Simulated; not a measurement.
Species: At IV. Configuration: [Hg] 6p2.

Calculated with a radial shooting solver on a logarithmic mesh with Libxc functionals: non-relativistic Kohn-Sham, PBE, spin-polarised, spherical densities, point nucleus; open shells are filled with parallel spins first (spin-orbit coupling, left out, can overturn this in heavy ions); relativity is left out, which matters for an element this heavy.

Energy parts (hartree):
part                       energy
total                 -21268.6166
kinetic                21263.9639
electron-nucleus      -50474.4897
Hartree                 8325.0599
exchange-correlation    -383.1508

Orbitals (lengths in bohr, moments of r in powers of bohr; <r^-3> diverges for s and p1/2; r(max) is where P^2 peaks; r(90%) holds 90 % of the orbital's charge):
| orbital | occ. | eigenvalue (hartree) | r(90%) | <r^-3> | <r> | r(max) |
|---|---|---|---|---|---|---|
| 1s up | 1 | -3130.523 | 0.0316 | - | 0.01780 | 0.01182 |
| 1s down | 1 | -3130.521 | 0.0316 | - | 0.01780 | 0.01182 |
| 2s up | 1 | -533.1795 | 0.114 | - | 0.07474 | 0.06409 |
| 2s down | 1 | -533.1789 | 0.114 | - | 0.07474 | 0.06409 |
| 2p up | 3 | -514.2568 | 0.102 | 21950 | 0.06309 | 0.04965 |
| 2p down | 3 | -514.2555 | 0.102 | 21950 | 0.06309 | 0.04965 |
| 3s up | 1 | -130.1868 | 0.273 | - | 0.1874 | 0.1742 |
| 3s down | 1 | -130.1858 | 0.273 | - | 0.1874 | 0.1742 |
| 3p up | 3 | -121.1059 | 0.265 | 4872 | 0.1781 | 0.1635 |
| 3p down | 3 | -121.1047 | 0.265 | 4872 | 0.1781 | 0.1635 |
| 3d up | 5 | -104.1522 | 0.239 | 877.3 | 0.1549 | 0.1280 |
| 3d down | 5 | -104.1511 | 0.239 | 877.3 | 0.1549 | 0.1280 |
| 4s up | 1 | -30.94689 | 0.580 | - | 0.4065 | 0.3844 |
| 4s down | 1 | -30.94506 | 0.580 | - | 0.4065 | 0.3844 |
| 4p up | 3 | -26.89588 | 0.589 | 1199 | 0.4080 | 0.3822 |
| 4p down | 3 | -26.89390 | 0.589 | 1199 | 0.4080 | 0.3822 |
| 4d up | 5 | -19.39180 | 0.606 | 194.5 | 0.4093 | 0.3718 |
| 4d down | 5 | -19.38970 | 0.606 | 194.5 | 0.4092 | 0.3718 |
| 4f up | 7 | -9.14183 | 0.641 | 46.45 | 0.4094 | 0.3234 |
| 4f down | 7 | -9.13958 | 0.641 | 46.46 | 0.4094 | 0.3234 |
| 5s up | 1 | -6.54086 | 1.25 | - | 0.8801 | 0.8206 |
| 5s down | 1 | -6.53538 | 1.25 | - | 0.8798 | 0.8207 |
| 5p up | 3 | -5.11099 | 1.34 | 244.1 | 0.9333 | 0.8564 |
| 5p down | 3 | -5.10501 | 1.33 | 244.3 | 0.9326 | 0.8566 |
| 5d up | 5 | -2.72050 | 1.63 | 29.50 | 1.102 | 0.9589 |
| 5d down | 5 | -2.70944 | 1.61 | 29.73 | 1.096 | 0.9585 |
| 6s up | 1 | -1.55239 | 2.91 | - | 2.054 | 1.880 |
| 6s down | 1 | -1.49020 | 2.91 | - | 2.047 | 1.863 |
| 6p up | 2 | -1.19708 | 3.30 | 35.22 | 2.315 | 2.098 |
| 6p down | 0 | -1.13218 | 3.33 | 35.47 | 2.324 | 2.086 |

The highest occupied level is 6p up at -32.574 eV. The spin density at the nucleus is -1.311 e/bohr^3 (1s -0.126, 2s 0.022, 3s 0.036, 4s -0.004, 5s 0.032, 6s -1.271). Virial ratio -V/T = 2.00022.

Time and hardware: the run behind this took 0.31 s (wall time) on one thread (processor not recorded).
